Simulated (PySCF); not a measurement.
Structure problem from calculated spectra and properties.

Formula: C5H11BO2.

| Item | Value |
| --- | --- |
| Triplet | lowest triplet excitation (Tamm–Dancoff): 4.37 eV [TDA wB97X-D/def2-SVPD] |
| NMR, other nuclei | isotropic shieldings of nuclei other than C and H, by class: 76 (1 B), 215 (2 O) ppm [GIAO KT2/pcSseg-1] |
| Rotational structure | rotational constants A, B, C: 2.921, 1.333, 1.020 GHz [PBE0-D3(BJ)/def2-SVP] |
| Dipole | 1.23 D [wB97X-D/def2-SVPD] |
| Couplings | largest of the computed one-bond spin–spin couplings (means over like bonds): 13C–1H +168.9, 13C–1H +162.9, 13C–1H +159.4, 13C–1H +147.9 (×6), 13C–1H +128.4 (×2), 13C–13C +75.8, 13C–11B +70.2, 13C–13C +38.9 Hz [B3LYP/pcJ-1, spin–dipole term left out for some pairs] |
| Valence photoelectron | vertical ionisation energy: 9.20 eV [ΔSCF wB97X-D/def2-SVPD] |
| UV, first state | lowest singlet excitation: 6.79 eV (183 nm, f = 0.276) [TDDFT wB97X-D/def2-SVPD] |
| 1H NMR | chemical shifts (computed TMS as zero) by class: 5.74 (1 H), 5.07 (1 H), 5.01 (1 H), 3.68 (6 H), 1.78 (2 H) ppm [GIAO KT2/pcSseg-1] |
| 13C NMR | chemical shifts (computed TMS as zero) by class: 134.0 (1 C), 112.5 (1 C), 52.6 (2 C), 25.2 (1 C) ppm [GIAO KT2/pcSseg-1] |

Electronic properties: PySCF, gas phase, density fitting. Levels stand in brackets. The structure is a single PBE0-D3(BJ)/def2-SVP conformer in the gas phase; no vibrational or solvent corrections. NMR classes are plain means over equivalent atoms (diastereotopic ones count apart unless rotation or inversion swaps them), as if these changed places fast.

**Question.** What is the compound? Reason from the data.

**Answer.** Numbering: `[CH2:1]=[CH:2][CH2:3][B:4]([O:5][CH3:6])[O:7][CH3:8]`. 5 carbons fall into 4 classes; from least to most shielded: alkene CH carbon [C2] (134.0 ppm), terminal =CH2 carbon [C1] (112.5 ppm), methoxy carbon [C6/C8] (52.6 ppm, 2 C), sp3 carbon bound to boron [C3] (25.2 ppm). Hydrogen classes from least to most shielded: 1 H on an alkene CH carbon, C2 (5.74 ppm), 1 H on a terminal =CH2 carbon, C1 (5.07 ppm), 1 H on a terminal =CH2 carbon, C1 (5.01 ppm), 6 H on 2 methoxy carbons, C6/C8 (3.68 ppm, a mean of values up to 0.6 ppm apart in this geometry), 2 H on an sp3 carbon bound to boron, C3 (1.78 ppm). The other shieldings belong to: 76 ppm, three-coordinate boron [B4]; 215 ppm, boron-bound oxygen [O5/O7]. The couplings run between: +168.9 Hz, terminal =CH2 carbon [C1] and its hydrogen; +162.9 Hz, terminal =CH2 carbon [C1] and its hydrogen; +159.4 Hz, alkene CH carbon [C2] and its hydrogen; +147.9 Hz, methoxy carbon [C6] and its hydrogen (with 5 like pairs); +128.4 Hz, sp3 carbon bound to boron [C3] and its hydrogen (with 1 like pair); +75.8 Hz, terminal =CH2 carbon [C1] and alkene CH carbon [C2]; +70.2 Hz, sp3 carbon bound to boron [C3] and three-coordinate boron [B4]; +38.9 Hz, alkene CH carbon [C2] and sp3 carbon bound to boron [C3]. The first electron is taken from the HOMO, whose largest Löwdin shares are 0.35 on the terminal =CH2 carbon, 0.29 on the alkene CH carbon, 0.12 on the sp3 carbon bound to boron and 0.06 on the three-coordinate boron. The optimised geometry has point group C1 and is an asymmetric top. Structure: `C=CCB(OC)OC`. The assignments are read from this structure; whether some other isomer fits the data as well wasn't checked.

Conformer computed: `[CH2:1]=[CH:2][CH2:3][B:4]([O:5][CH3:6])[O:7][CH3:8]`: C1–C2–C3–B4 -113°, C2–C3–B4–O5 82°, C3–B4–O5–C6 -1°, C3–B4–O7–C8 177°.

Wall-clock times with 19 atoms in the input: KT2/pcSseg-1 NMR shielding, 60 s; B3LYP/pcJ-1 indirect spin-spin coupling, 2.9 min; TDDFT wB97X-D/def2-SVPD, 3.2 min; PBE0-D3(BJ)/def2-SVP geometry optimisation, 7.4 min. They ran on one thread (processor not recorded). Each time covers all that its run computed.
